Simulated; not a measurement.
Neutral protactinium, configuration [Rn] 5f2 6d1 7s2.

Method: scalar-relativistic Kohn-Sham, RPBE, spin-polarised, spherical densities, finite nucleus; open shells are filled with parallel spins first (spin-orbit coupling, left out, can overturn this in heavy ions); Fermi nuclear charge, rms radius 5.6995 fm; computed with a radial shooting solver on a logarithmic mesh with Libxc functionals.

Energy parts (hartree):
| part | energy |
|---|---|
| total | -27191.3176 |
| kinetic | 31796.8889 |
| electron-nucleus | -68670.6543 |
| Hartree | 10145.6658 |
| exchange-correlation | -463.2180 |

Orbitals (lengths in bohr, moments of r in powers of bohr; r(90%) holds 90 % of the orbital's charge):
orbital  occ.  eigenvalue (hartree)  r(90%)
1s down     1             -4148.692  0.0257
1s up       1             -4148.691  0.0257
2s up       1             -772.5558  0.0910
2s down     1             -772.5553  0.0910
2p up       3             -644.6174  0.0885
2p down     3             -644.6170  0.0885
3s up       1             -194.3127   0.221
3s down     1             -194.3071   0.221
3p up       3             -158.6727   0.231
3p down     3             -158.6669   0.231
3d up       5             -127.1297   0.217
3d down     5             -127.1251   0.217
4s up       1             -49.13694   0.466
4s down     1             -49.13303   0.466
4p up       3             -37.48208   0.506
4p down     3             -37.47888   0.506
4d up       5             -25.54067   0.539
4d down     5             -25.53718   0.539
4f up       7             -12.81901   0.562
4f down     7             -12.81346   0.562
5s up       1             -10.81568   0.963
5s down     1             -10.79625   0.962
5p up       3              -7.24526    1.09
5p down     3              -7.21869    1.09
5d up       5              -3.43439    1.32
5d down     5              -3.39904    1.32
6s up       1              -1.69244    2.14
6s down     1              -1.64520    2.15
6p up       3              -0.84040    2.69
6p down     3              -0.79537    2.69
7s up       1              -0.15929    5.99
7s down     1              -0.13663    6.29
5f up       2              -0.10288    2.66
6d up       1              -0.09793    5.13
6d down     0              -0.06654    5.68
5f down     0              -0.05854    2.73
7p up       0              -0.04661    9.24
7p down     0              -0.03691    9.92

The highest occupied level is 6d up at -2.665 eV. The electron density at the nucleus is 6.303e+06 e/bohr^3 (large components only). Spin moment in Bohr magnetons: 3. The density falls to 0.001 e/bohr^3 at r = 5.41 bohr. Summed over all electrons, <r^2> = 107.1 bohr^2, which gives a Langevin (diamagnetic) susceptibility term of -84.8 x 10^-6 cm^3/mol. For comparison, the ionisation energy in NIST's Atomic Spectra Database is 5.9 eV (semi-empirical). In exact Kohn-Sham theory the highest level is minus the ionisation energy, but local and semilocal functionals leave it too shallow, through self-interaction and a potential that decays too fast; potentials with the right tail come closer.

Run time: the calculation behind this took 0.25 s of wall time on one thread (processor not recorded).
